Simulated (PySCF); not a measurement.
Isomers of C7H13OPS.

All values: PBE0/pcSseg-1 (PySCF) at GFN2-xTB geometries, gas phase, one conformer each.

Problem. Rank by the lowest Hirshfeld charge on any atom, lowest value first.
A. `[CH3:1][S:2][CH2:3][P@@:4]1(=[O:5])[CH:6]=[C:7]1[CH:8]([CH3:9])[CH3:10]` with C1–S2–C3–P4 -51°, S2–C3–P4–O5 -49°, C6–C7–C8–C9 116°
B. `[CH3:1][O:2][C:3]1=[C:4]([CH3:5])[CH2:6][P@@:7]([CH3:8])(=[S:9])[CH2:10]1` with C1–O2–C3–C4 -159°, C3–C4–C6–P7 18°, C4–C6–P7–C8 81°, C6–P7–C10–C3 23°, O2–C3–C10–P7 161°
C. `[CH3:1][CH2:2][C:3]1=[C:4]([O:5][CH3:6])[P@H:7](=[S:8])[CH2:9][CH2:10]1` with C1–C2–C3–C4 -115°, C3–C4–O5–C6 -175°, C3–C4–P7–S8 134°, C4–P7–C9–C10 -20°, P7–C9–C10–C3 25°, C2–C3–C10–C9 163°
D. `[CH3:1][O:2][C:3]1=[CH:4][P:5]([CH2:6][S:7][CH3:8])[CH2:9][CH2:10]1` with C1–O2–C3–C4 2°, C4–P5–C6–S7 -164°, P5–C6–S7–C8 -54°, C3–C4–P5–C6 -110°, C4–P5–C9–C10 15°, P5–C9–C10–C3 -16°, O2–C3–C10–C9 -171°
E. `[CH3:1][C:2](=[O:3])[CH2:4][P:5]1[CH2:6][CH2:7][S:8][CH2:9][CH2:10]1` with C1–C2–C4–P5 -77°, C2–C4–P5–C6 -169°, C4–P5–C6–C7 164°, P5–C6–C7–S8 -73°, C6–C7–S8–C9 62°, C7–S8–C9–C10 -62°
F. `[OH:1][CH2:2][CH2:3][CH2:4][P@@:5]1(=[S:6])[CH:7]=[CH:8][CH2:9][CH2:10]1` with H–O1–C2–C3 67°, O1–C2–C3–C4 52°, C2–C3–C4–P5 -66°, C3–C4–P5–S6 -38°, C4–P5–C7–C8 91°, C7–C8–C9–C10 17°, C8–C9–C10–P5 -24°, C4–P5–C10–C9 -91°

Solution. A (-0.385 e), B (-0.349 e), F (-0.325 e), C (-0.313 e), E (-0.238 e), D (-0.160 e).

Problem. Rank by dipole moment, lowest first.
A. `[CH3:1][S:2][CH2:3][P:4]1[CH2:5][CH2:6][C:7](=[O:8])[CH2:9][CH2:10]1` with C1–S2–C3–P4 64°, S2–C3–P4–C5 158°, C3–P4–C5–C6 -93°, P4–C5–C6–C7 49°, C5–C6–C7–O8 110°, C6–C7–C9–C10 20°
B. `[CH3:1][CH2:2][C:3]1=[C:4]([O:5][CH3:6])[P@H:7](=[S:8])[CH2:9][CH2:10]1` with C1–C2–C3–C4 -115°, C3–C4–O5–C6 -175°, C3–C4–P7–S8 134°, C4–P7–C9–C10 -20°, P7–C9–C10–C3 25°, C2–C3–C10–C9 163°
C. `[CH3:1][O:2][C:3]1=[C:4]([CH3:5])[CH2:6][P@@:7]([CH3:8])(=[S:9])[CH2:10]1` with C1–O2–C3–C4 -159°, C3–C4–C6–P7 18°, C4–C6–P7–C8 81°, C6–P7–C10–C3 23°, O2–C3–C10–P7 161°
D. `[CH3:1][O:2][C:3]1=[CH:4][P:5]([CH2:6][S:7][CH3:8])[CH2:9][CH2:10]1` with C1–O2–C3–C4 2°, C4–P5–C6–S7 -164°, P5–C6–S7–C8 -54°, C3–C4–P5–C6 -110°, C4–P5–C9–C10 15°, P5–C9–C10–C3 -16°, O2–C3–C10–C9 -171°
E. `[CH3:1]/[CH:2]=[CH:3]/[P:4]1(=[O:5])[CH2:6][CH2:7][S:8][CH2:9][CH2:10]1` with C2–C3–P4–O5 0°, C3–P4–C6–C7 172°, P4–C6–C7–S8 -70°, C6–C7–S8–C9 67°, C7–S8–C9–C10 -67°
F. `[CH3:1][S:2][CH2:3][P@@:4]1(=[O:5])[CH:6]=[C:7]1[CH:8]([CH3:9])[CH3:10]` with C1–S2–C3–P4 -51°, S2–C3–P4–O5 -49°, C6–C7–C8–C9 116°

Solution. D (2.67 D), A (3.02 D), E (3.37 D), B (3.84 D), C (4.42 D), F (4.97 D).

Problem. Rank by HOMO–LUMO gap, lowest first.
A. `[OH:1][CH2:2][CH2:3][CH2:4][P@@:5]1(=[S:6])[CH:7]=[CH:8][CH2:9][CH2:10]1` with H–O1–C2–C3 67°, O1–C2–C3–C4 52°, C2–C3–C4–P5 -66°, C3–C4–P5–S6 -38°, C4–P5–C7–C8 91°, C7–C8–C9–C10 17°, C8–C9–C10–P5 -24°, C4–P5–C10–C9 -91°
B. `[CH3:1][O:2][C:3]1=[C:4]([CH3:5])[CH2:6][P@@:7]([CH3:8])(=[S:9])[CH2:10]1` with C1–O2–C3–C4 -159°, C3–C4–C6–P7 18°, C4–C6–P7–C8 81°, C6–P7–C10–C3 23°, O2–C3–C10–P7 161°
C. `[CH3:1]/[CH:2]=[CH:3]/[P:4]1(=[O:5])[CH2:6][CH2:7][S:8][CH2:9][CH2:10]1` with C2–C3–P4–O5 0°, C3–P4–C6–C7 172°, P4–C6–C7–S8 -70°, C6–C7–S8–C9 67°, C7–S8–C9–C10 -67°
D. `[O:1]=[P:2]1([CH:3]2[CH2:4][CH2:5]2)[CH2:6][CH2:7][S:8][CH2:9][CH2:10]1` with O1–P2–C3–C4 33°, P2–C3–C4–C5 -105°, O1–P2–C6–C7 -62°, P2–C6–C7–S8 -69°, C6–C7–S8–C9 67°
E. `[CH3:1][O:2][CH2:3][CH2:4][P:5]1(=[S:6])[CH2:7][CH:8]=[CH:9][CH2:10]1` with C1–O2–C3–C4 163°, O2–C3–C4–P5 -46°, C3–C4–P5–S6 -48°, C4–P5–C7–C8 -86°, P5–C7–C8–C9 -17°, C8–C9–C10–P5 17°, C4–P5–C10–C9 81°

Solution. A (5.86 eV), C (6.08 eV), E (6.22 eV), B (6.77 eV), D (7.54 eV).

All values together:

```csv
SMILES,μ (D),HOMO (eV),LUMO (eV),lowest IAO charge (e),highest IAO charge (e),lowest Hirshfeld charge (e),highest Hirshfeld charge (e)
COCCP1(=S)CC=CC1,3.93,-6.17,0.06,-0.627 (S),+1.079 (P),-0.332 (S),+0.350 (P)
CSCP1CCC(=O)CC1,3.02,-6.35,-0.56,-0.532 (C),+0.458 (P),-0.241 (O),+0.167 (C)
OCCC[P@@]1(=S)C=CCC1,4.43,-6.30,-0.44,-0.634 (S),+1.073 (P),-0.325 (S),+0.341 (P)
COC1=C(C)C[P@@](C)(=S)C1,4.42,-6.37,0.40,-0.653 (C),+1.099 (P),-0.349 (S),+0.353 (P)
COC[P@H](=S)C1=CCCC1,3.66,-6.36,-0.59,-0.613 (S),+0.919 (P),-0.326 (S),+0.303 (P)
CC(=O)CP1CCSCC1,2.87,-6.49,-0.60,-0.487 (C),+0.474 (P),-0.238 (O),+0.166 (C)
C/C=C/P1(=O)CCSCC1,3.37,-6.49,-0.41,-0.937 (O),+1.521 (P),-0.395 (O),+0.424 (P)
O=P1(C2CC2)CCSCC1,3.06,-6.54,1.01,-0.937 (O),+1.519 (P),-0.390 (O),+0.434 (P)
COC1=CP(CSC)CC1,2.67,-5.91,0.37,-0.529 (C),+0.500 (P),-0.160 (C),+0.141 (P)
CCC1=C(OC)[P@H](=S)CC1,3.84,-6.46,-0.26,-0.601 (S),+0.921 (P),-0.313 (S),+0.302 (P)
CSC[P@@]1(=O)C=C1C(C)C,4.97,-6.51,-0.62,-0.882 (O),+1.440 (P),-0.385 (O),+0.373 (P)
CCP1(=S)CCC(=O)CC1,3.47,-6.68,-0.76,-0.627 (S),+1.066 (P),-0.307 (S),+0.352 (P)
```

Conformers: `[CH3:1][O:2][CH2:3][CH2:4][P:5]1(=[S:6])[CH2:7][CH:8]=[CH:9][CH2:10]1` with C1–O2–C3–C4 163°, O2–C3–C4–P5 -46°, C3–C4–P5–S6 -48°, C4–P5–C7–C8 -86°, P5–C7–C8–C9 -17°, C8–C9–C10–P5 17°, C4–P5–C10–C9 81°; `[CH3:1][S:2][CH2:3][P:4]1[CH2:5][CH2:6][C:7](=[O:8])[CH2:9][CH2:10]1` with C1–S2–C3–P4 64°, S2–C3–P4–C5 158°, C3–P4–C5–C6 -93°, P4–C5–C6–C7 49°, C5–C6–C7–O8 110°, C6–C7–C9–C10 20°; `[OH:1][CH2:2][CH2:3][CH2:4][P@@:5]1(=[S:6])[CH:7]=[CH:8][CH2:9][CH2:10]1` with H–O1–C2–C3 67°, O1–C2–C3–C4 52°, C2–C3–C4–P5 -66°, C3–C4–P5–S6 -38°, C4–P5–C7–C8 91°, C7–C8–C9–C10 17°, C8–C9–C10–P5 -24°, C4–P5–C10–C9 -91°; `[CH3:1][O:2][C:3]1=[C:4]([CH3:5])[CH2:6][P@@:7]([CH3:8])(=[S:9])[CH2:10]1` with C1–O2–C3–C4 -159°, C3–C4–C6–P7 18°, C4–C6–P7–C8 81°, C6–P7–C10–C3 23°, O2–C3–C10–P7 161°; `[CH3:1][O:2][CH2:3][P@H:4](=[S:5])[C:6]1=[CH:7][CH2:8][CH2:9][CH2:10]1` with C1–O2–C3–P4 66°, O2–C3–P4–S5 -101°, C3–P4–C6–C7 117°, C6–C7–C8–C9 12°, C7–C8–C9–C10 -19°, C8–C9–C10–C6 20°, P4–C6–C10–C9 168°; `[CH3:1][C:2](=[O:3])[CH2:4][P:5]1[CH2:6][CH2:7][S:8][CH2:9][CH2:10]1` with C1–C2–C4–P5 -77°, C2–C4–P5–C6 -169°, C4–P5–C6–C7 164°, P5–C6–C7–S8 -73°, C6–C7–S8–C9 62°, C7–S8–C9–C10 -62°; `[CH3:1]/[CH:2]=[CH:3]/[P:4]1(=[O:5])[CH2:6][CH2:7][S:8][CH2:9][CH2:10]1` with C2–C3–P4–O5 0°, C3–P4–C6–C7 172°, P4–C6–C7–S8 -70°, C6–C7–S8–C9 67°, C7–S8–C9–C10 -67°; `[O:1]=[P:2]1([CH:3]2[CH2:4][CH2:5]2)[CH2:6][CH2:7][S:8][CH2:9][CH2:10]1` with O1–P2–C3–C4 33°, P2–C3–C4–C5 -105°, O1–P2–C6–C7 -62°, P2–C6–C7–S8 -69°, C6–C7–S8–C9 67°; `[CH3:1][O:2][C:3]1=[CH:4][P:5]([CH2:6][S:7][CH3:8])[CH2:9][CH2:10]1` with C1–O2–C3–C4 2°, C4–P5–C6–S7 -164°, P5–C6–S7–C8 -54°, C3–C4–P5–C6 -110°, C4–P5–C9–C10 15°, P5–C9–C10–C3 -16°, O2–C3–C10–C9 -171°; `[CH3:1][CH2:2][C:3]1=[C:4]([O:5][CH3:6])[P@H:7](=[S:8])[CH2:9][CH2:10]1` with C1–C2–C3–C4 -115°, C3–C4–O5–C6 -175°, C3–C4–P7–S8 134°, C4–P7–C9–C10 -20°, P7–C9–C10–C3 25°, C2–C3–C10–C9 163°; `[CH3:1][S:2][CH2:3][P@@:4]1(=[O:5])[CH:6]=[C:7]1[CH:8]([CH3:9])[CH3:10]` with C1–S2–C3–P4 -51°, S2–C3–P4–O5 -49°, C6–C7–C8–C9 116°; `[CH3:1][CH2:2][P:3]1(=[S:4])[CH2:5][CH2:6][C:7](=[O:8])[CH2:9][CH2:10]1` with C1–C2–P3–S4 -57°, C2–P3–C5–C6 166°, P3–C5–C6–C7 -63°, C5–C6–C7–O8 -114°, C6–C7–C9–C10 -65°.

Run times: 12 timed runs behind this (PBE0/pcSseg-1 NMR shielding; inputs of 23 atoms) needed 64 s to 3.3 min of wall time each (median 76 s), on one thread of Arm Neoverse V1 (where recorded). Some hosts were shared, so the times are rough.
